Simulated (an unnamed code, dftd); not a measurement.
Reaction: CH4Si (SMILES C=[SiH2]) → CH3Si (SMILES [CH]=[SiH2], doublet) + H (doublet) (the C-H bond breaks)
Each species at its own B3LYP-D3(BJ)/def2-TZVP minimum (unnamed code).

Quantity: bond dissociation energy (enthalpy at 298 K, B3LYP-D3(BJ) rigid-rotor harmonic-oscillator terms), in kJ/mol. Radicals and triplets start from unrestricted determinants; spin-orbit coupling is neglected. Cores are frozen in correlated methods. Rows without X2C or -DK are non-relativistic. CBS(X,Y): correlation extrapolated as X^-3, Hartree-Fock from the larger set. A bracket is a step between two methods taken in the basis named. Functionals run without relativity, which enters their misses. '+ core + X2C': CCSD(T) terms for core correlation (cc-pwCVTZ, 1s frozen past Ne) and scalar relativity (cc-pVTZ-DK). Where a partner has so few electrons that a lower coupled-cluster level is exact, that level stands in. The restricted determinant of CH4Si (C=[SiH2], singlet) is unstable towards broken spin symmetry in at least one set run. The UHF reference of CH3Si ([CH]=[SiH2], doublet) is spin-contaminated (<S^2> up to 0.40 over the pure value in the sets run).

| level | program | bond dissociation energy (kJ/mol) | difference against the last row |
|---|---|---|---|
| PBE/def2-TZVPD | unnamed code | 440.0 | -13.5 |
| CAM-B3LYP-D3(BJ)/def2-TZVPD | unnamed code + dftd3 | 448.2 | -5.3 |
| MP2/cc-pV(Q+d)Z | unnamed code | 487.4 | 33.9 |
| CCSD(T)/CBS(cc-pV(T+d)Z,cc-pV(Q+d)Z) | unnamed code | 455.6 | 2.1 |
| CCSDT(Q)/cc-pV(D+d)Z | unnamed code | 432.3 | -21.2 |
| CCSDT(Q)/cc-pV(T+d)Z | unnamed code | 447.1 | -6.4 |
| CCSD(T)/CBS(cc-pV(T+d)Z,cc-pV(Q+d)Z) + [CCSDT(Q) - CCSD(T)]/cc-pV(D+d)Z + core + X2C | unnamed code | 453.9 | 0.4 |
| CCSD(T)/CBS(cc-pV(T+d)Z,cc-pV(Q+d)Z) + [CCSDT(Q) - CCSD(T)]/cc-pV(T+d)Z + core + X2C | unnamed code | 453.5 | 0.0 |
